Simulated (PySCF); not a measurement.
Constitutional and geometric isomers with formula CH3BO2. Gas-phase values, no solvent. One relaxed conformer stands for each flexible species; it need not be the lowest. Strings in code marks are SMILES.

The HOMO from two functionals at the same geometries (B3LYP-D3(BJ)/def2-TZVP), both in PySCF: PBE-D3(BJ)/def2-TZVP and TPSSh-D3(BJ)/def2-TZVP. 

```tsv
species	TPSSh-D3(BJ)/def2-TZVP (eV)
`COB=O`	-8.05
`BOC=O` (B–O–C–O torsion 29°)	-7.90
`B=C(O)O`	-5.25
`BC(=O)O`	-7.42
```

### Question
What does PBE-D3(BJ)/def2-TZVP give for each?

### Answer

- `COB=O`: -7.37
- `BOC=O` (B–O–C–O torsion 29°): -7.17
- `B=C(O)O`: -4.77
- `BC(=O)O`: -6.82
Over these rows, drawn at random from the members with no instability flagged (it was tested for open shells, ions and some series alone), PBE minus TPSSh-D3(BJ): mean +0.62 eV, from +0.48 eV to +0.73 eV.
